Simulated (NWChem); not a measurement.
System: hexafluoroisopropanol (C$_{3}$H$_{2}$F$_{6}$O); SMILES OC(C(F)(F)F)C(F)(F)F

Input file for NWChem:

```
start job
memory heap 200 mb stack 900 mb global 1100 mb
geometry units angstroms noautosym nocenter noautoz
  O      1.874601    -0.075969    -0.047018
  C      0.556097    -0.014471    -0.507177
  C     -0.146766    -1.300456    -0.038840
  F      0.412315    -2.367890    -0.641642
  F     -0.053961    -1.470983     1.288924
  F     -1.455327    -1.265583    -0.375836
  C     -0.137730     1.274888    -0.020816
  F     -1.310636     1.479073    -0.645313
  F      0.682324     2.323354    -0.322243
  F     -0.346473     1.291613     1.304412
  H      2.312637     0.753962    -0.313629
  H      0.465774    -0.005260    -1.621395
end
basis spherical
  * library def2-svp
end
dft
  xc b3lyp
  iterations 150
end
cosmo
  do_cosmo_smd true
  solvent water
end
task dft energy
```

Parts of the log:

```
             Northwest Computational Chemistry Package (NWChem) 7.3.0
             --------------------------------------------------------

                             Geometry "geometry" -> ""
                             -------------------------

 Output coordinates in angstroms (scale by  1.889725989 to convert to a.u.)

  No.       Tag          Charge          X              Y              Z
 ---- ---------------- ---------- -------------- -------------- --------------
    1 O                    8.0000     1.87460100    -0.07596900    -0.04701800
    2 C                    6.0000     0.55609700    -0.01447100    -0.50717700
    3 C                    6.0000    -0.14676600    -1.30045600    -0.03884000
    4 F                    9.0000     0.41231500    -2.36789000    -0.64164200
    5 F                    9.0000    -0.05396100    -1.47098300     1.28892400
    6 F                    9.0000    -1.45532700    -1.26558300    -0.37583600
    7 C                    6.0000    -0.13773000     1.27488800    -0.02081600
    8 F                    9.0000    -1.31063600     1.47907300    -0.64531300
    9 F                    9.0000     0.68232400     2.32335400    -0.32224300
   10 F                    9.0000    -0.34647300     1.29161300     1.30441200
   11 H                    1.0000     2.31263700     0.75396200    -0.31362900
   12 H                    1.0000     0.46577400    -0.00526000    -1.62139500

 Effective nuclear repulsion energy (a.u.)     658.8750224314

                                 NWChem DFT Module
                                 -----------------

 Summary of "ao basis" -> "ao basis" (spherical)
 ------------------------------------------------------------------------------
       Tag                 Description            Shells   Functions and Types
 ---------------- ------------------------------  ------  ---------------------
 O                          def2-svp                 6       14   3s2p1d
 C                          def2-svp                 6       14   3s2p1d
 F                          def2-svp                 6       14   3s2p1d
 H                          def2-svp                 3        5   2s1p

 in cosmo_initialize ...
 calling solv_data for solv:h2o

 solvent parameters
 solvname_short: h2o
 solvname_long:  water
 dielec:       78.4000
 dielecinf:     1.7769
 aqueous SMD model solvent descriptors
 dielec:       78.4000
 sola:          0.8200

          ---------------
          -cosmo- solvent
          ---------------
 Cosmo: York-Karplus, doi: 10.1021/jp992097l
 dielectric constant -eps-     =  78.40
 screen = (eps-1)/(eps    )    =   0.98724
 surface charge correction     = lagrangian

   van der Waals surface
 --------------------------

 ---------- ATOMIC COORDINATES (A.U.) ------------ VDWR(ANG.) --
     1    3.54248223   -0.14356059   -0.08885114     1.520
     2    1.05087095   -0.02734622   -0.95842556     1.850
     3   -0.27734752   -2.45750550   -0.07339696     1.850
     4    0.77916237   -4.47466327   -1.21252756     1.730
     5   -0.10197150   -2.77975480    2.43571318     1.730
     6   -2.75016925   -2.39160509   -0.71022706     1.730
     7   -0.26027196    2.40918899   -0.03933654     1.850
     8   -2.47674291    2.79504269   -1.21946475     1.730
     9    1.28940540    4.39050243   -0.60895097     1.730
    10   -0.65473903    2.44079465    2.46498126     1.730
    11    4.37025024    1.42478159   -0.59267287     1.200
    12    0.88018523   -0.00993996   -3.06399227     1.200
 number of segments per atom =        128
 number of   points per atom =        128
 atom (   nspa,  nppa )
 ----------------------
    1 (     60,     0 )       0
    2 (     13,     0 )       0
    3 (     10,     0 )       0
    4 (     78,     0 )       0
    5 (     69,     0 )       0
    6 (     74,     0 )       0
    7 (      5,     0 )       0
    8 (     72,     0 )       0
    9 (     73,     0 )       0
   10 (     73,     0 )       0
   11 (     59,     0 )       0
   12 (     55,     0 )       0
 number of -cosmo- surface points =      641
 molecular surface =    149.958 angstrom**2
 molecular volume  =    126.940 angstrom**3
 -lineq- algorithm             =   0
 -bem- low  level              =   3
 -bem- from -octahedral-
 gaussian surface charge width =   4.50000
 degree of switching           =   1.00000
 switching function tolerance  =   0.00010
 atomic radii =
 --------------
    1  8.000  1.520
    2  6.000  1.850
    3  6.000  1.850
    4  9.000  1.730
    5  9.000  1.730
    6  9.000  1.730
    7  6.000  1.850
    8  9.000  1.730
    9  9.000  1.730
   10  9.000  1.730
   11  1.000  1.200
   12  1.000  1.200
 ...... end of -cosmo- initialization ......

 nat:                    12
 ixmem:                  7844
 calling mnsol_interface()
 G(SMD-CDS) energy (kcal/mol)  =     5.609
 SMD-CDS SASA (angstrom**2)    =   165.806

            General Information
            -------------------
          SCF calculation type: DFT
          Wavefunction type:  closed shell.
          No. of atoms     :    12
          No. of electrons :    82
           Alpha electrons :    41
            Beta electrons :    41
          Charge           :     0
          Spin multiplicity:     1
          Use of symmetry is: off; symmetry adaption is: off
          Maximum number of iterations: 150
          AO basis - number of functions:   150
                     number of shells:    66
          Convergence on energy requested:  1.00D-06
          Convergence on density requested:  1.00D-05
          Convergence on gradient requested:  5.00D-04

              XC Information
              --------------
                         B3LYP Method XC Potential
                     Hartree-Fock (Exact) Exchange  0.200
                        Slater Exchange Functional  0.800 local
                    Becke 1988 Exchange Functional  0.720 non-local
              Lee-Yang-Parr Correlation Functional  0.810
                  VWN I RPA Correlation Functional  0.190 local

             Grid Information
             ----------------
          Grid used for XC integration:  medium
          Radial quadrature: Mura-Knowles
          Angular quadrature: Lebedev.
          Tag              B.-S. Rad. Rad. Pts. Rad. Cut. Ang. Pts.
          ---              ---------- --------- --------- ---------
          O                   0.60       49           8.0       434
          C                   0.70       49          10.0       434
          F                   0.50       49          11.0       434
          H                   0.35       45           9.0       434
          Grid pruning is: on
          Number of quadrature shells:   580
          Spatial weights used:  Erf1

      Superposition of Atomic Density Guess
      -------------------------------------

 Sum of atomic energies:        -784.31921167

      Non-variational initial energy
      ------------------------------

 Total energy =    -787.580194
 1-e energy   =   -2404.358188
 2-e energy   =     957.902972
 HOMO         =      -0.351296
 LUMO         =       0.109423

   convergence    iter        energy       DeltaE   RMS-Dens  Diis-err
 ---------------- ----- ----------------- --------- --------- ---------
     COSMO gas phase
 d= 0,ls=0.0,diis     1   -788.8325994893 -1.45D+03  1.91D-02  3.47D+00
 d= 0,ls=0.0,diis     2   -788.4638009377  3.69D-01  1.07D-02  8.61D+00
 d= 0,ls=0.0,diis     3   -789.1983824125 -7.35D-01  1.32D-03  7.03D-02
 d= 0,ls=0.0,diis     4   -789.2028647793 -4.48D-03  4.61D-04  1.22D-02
 d= 0,ls=0.0,diis     5   -789.2037934814 -9.29D-04  1.43D-04  1.11D-03
  Resetting Diis
 d= 0,ls=0.0,diis     6   -789.2038864101 -9.29D-05  3.50D-05  4.18D-05
 d= 0,ls=0.0,diis     7   -789.2038900673 -3.66D-06  1.27D-05  1.75D-06
 d= 0,ls=0.0,diis     8   -789.2038899755  9.18D-08  7.21D-06  2.78D-06

   convergence    iter        energy       DeltaE   RMS-Dens  Diis-err
 ---------------- ----- ----------------- --------- --------- ---------
     COSMO solvation phase
 d= 0,ls=0.0,diis     1   -789.2065045055 -2.61D-03  1.48D-03  7.56D-03
 d= 0,ls=0.0,diis     2   -789.2080084052 -1.50D-03  3.09D-04  2.94D-03
 d= 0,ls=0.0,diis     3   -789.2081848045 -1.76D-04  1.27D-04  1.07D-03
 d= 0,ls=0.0,diis     4   -789.2082749713 -9.02D-05  2.86D-05  3.16D-05
 d= 0,ls=0.0,diis     5   -789.2082777901 -2.82D-06  6.64D-06  1.27D-06
 d= 0,ls=0.0,diis     6   -789.2082778994 -1.09D-07  2.13D-06  1.85D-07

         Total DFT energy =     -789.208277899369
      One electron energy =    -2404.646739893895
           Coulomb energy =     1045.410594263569
    Exchange-Corr. energy =      -88.408531998835
 Nuclear repulsion energy =      658.875022431420

             COSMO energy =       -0.438622701629

 Numeric. integr. density =       81.999994000695

                                COSMO-SMD solvation results
                                ---------------------------

             internal energy in gas <Psi(g)|H|Psi(g)> =      -789.203889975475
         internal energy in solvent <Psi(s)|H|Psi(s)> =      -789.201753978372
                               delta internal energy  =         0.002135997102 (    1.34 kcal/mol)
   total free energy in solvent <Psi(s)|H+V/2|Psi(s)> =      -789.217216042539
 polarization energy contribution <Psi(s)|V/2|Psi(s)> =        -0.015462064167 (   -9.70 kcal/mol)
    total free energy in solvent including G(SMD-CDS) =      -789.208277899369
                       G(SMD-CDS) energy contribution =         0.008938143170 (    5.61 kcal/mol)
     1 M fixed-concentration free energy of solvation =        -0.004387923894 (   -2.75 kcal/mol)

                       DFT Final Molecular Orbital Analysis
                       ------------------------------------

 Vector   39  Occ=2.000000D+00  E=-4.177072D-01
              MO Center=  7.9D-01, -2.2D-01, -1.9D-01, r^2= 3.9D+00
   Bfn.  Coefficient  Atom+Function         Bfn.  Coefficient  Atom+Function
  ----- ------------  ---------------      ----- ------------  ---------------
     5      0.255389   1 O  py                4     -0.211194   1 O  px
    47     -0.207529   4 F  py              116      0.208226   9 F  px
   117     -0.202059   9 F  py               18      0.191142   2 C  px
    19      0.185919   2 C  py               46     -0.181747   4 F  px
     8      0.157635   1 O  py                6     -0.147423   1 O  pz

 Vector   40  Occ=2.000000D+00  E=-3.695818D-01
              MO Center=  7.2D-01, -2.2D-01, -1.6D-01, r^2= 3.1D+00
   Bfn.  Coefficient  Atom+Function         Bfn.  Coefficient  Atom+Function
  ----- ------------  ---------------      ----- ------------  ---------------
     5      0.291023   1 O  py               19     -0.276546   2 C  py
     3     -0.201868   1 O  s                33      0.202168   3 C  py
     6     -0.189814   1 O  pz                8      0.187212   1 O  py
   141      0.175823  11 H  s                47      0.173826   4 F  py
    61      0.156638   5 F  py              103      0.157412   8 F  py

 Vector   41  Occ=2.000000D+00  E=-3.127261D-01
              MO Center=  1.4D+00,  6.1D-02, -2.1D-01, r^2= 1.6D+00
   Bfn.  Coefficient  Atom+Function         Bfn.  Coefficient  Atom+Function
  ----- ------------  ---------------      ----- ------------  ---------------
     6      0.500049   1 O  pz                9      0.374959   1 O  pz
     5      0.229372   1 O  py              146      0.220386  12 H  s
     8      0.179905   1 O  py               20     -0.169568   2 C  pz
    89      0.165366   7 C  py                4     -0.161739   1 O  px
    86     -0.148481   7 C  s                 7     -0.140975   1 O  px

 Vector   42  Occ=0.000000D+00  E= 5.323868D-02
              MO Center=  1.3D+00,  3.8D-01, -4.0D-01, r^2= 3.8D+00
   Bfn.  Coefficient  Atom+Function         Bfn.  Coefficient  Atom+Function
  ----- ------------  ---------------      ----- ------------  ---------------
   142     -0.792703  11 H  s                 3      0.758791   1 O  s
   147     -0.552509  12 H  s                17      0.493536   2 C  s
    21     -0.418830   2 C  px               23     -0.297160   2 C  pz
    87     -0.281350   7 C  s                35     -0.233823   3 C  px
   115      0.222306   9 F  s                 2      0.220676   1 O  s

 Vector   43  Occ=0.000000D+00  E= 7.910714D-02
              MO Center=  2.1D-01,  4.9D-02, -9.5D-01, r^2= 3.6D+00
   Bfn.  Coefficient  Atom+Function         Bfn.  Coefficient  Atom+Function
  ----- ------------  ---------------      ----- ------------  ---------------
   147      1.441756  12 H  s                17     -0.915326   2 C  s
    23      0.656443   2 C  pz               35     -0.312182   3 C  px
    91     -0.303837   7 C  px               20      0.243156   2 C  pz
    88     -0.219414   7 C  px               90      0.219488   7 C  pz
    32     -0.212648   3 C  px              129     -0.211172  10 F  s

 Vector   44  Occ=0.000000D+00  E= 1.233330D-01
              MO Center=  1.2D+00,  7.2D-01, -4.8D-01, r^2= 4.2D+00
   Bfn.  Coefficient  Atom+Function         Bfn.  Coefficient  Atom+Function
  ----- ------------  ---------------      ----- ------------  ---------------
   142      1.093010  11 H  s               147     -0.832227  12 H  s
    23     -0.474642   2 C  pz               21     -0.460311   2 C  px
     7     -0.398949   1 O  px               91     -0.350419   7 C  px
    88     -0.330176   7 C  px              101     -0.319280   8 F  s
     4     -0.248764   1 O  px                8     -0.249641   1 O  py

     Multipole analysis of the density
     ---------------------------------

     L   x y z        total         alpha         beta         nuclear
     -   - - -        -----         -----         ----         -------
     0   0 0 0     -0.000000    -41.000000    -41.000000     82.000000

     1   1 0 0      0.551234     -0.441537     -0.441537      1.434308
     1   0 1 0      0.616825      0.490797      0.490797     -0.364770
     1   0 0 1     -0.874526     -0.212907     -0.212907     -0.448712

     2   2 0 0    -38.493792   -156.956429   -156.956429    275.419066
     2   1 1 0      2.914012     -2.011424     -2.011424      6.936859
     2   1 0 1     -1.733688     -0.250468     -0.250468     -1.232752
     2   0 2 0    -41.780752   -356.841229   -356.841229    671.901706
     2   0 1 1     -0.392884     -1.471946     -1.471946      2.551007
     2   0 0 2    -38.395317    -98.161700    -98.161700    157.928082
```

Level: B3LYP/def2-SVP, SMD on the gas-phase geometry. All runs use the structure optimised with PBE-D3(BJ)/def2-SVP. No frequency run checked for a minimum. Solvent: water.
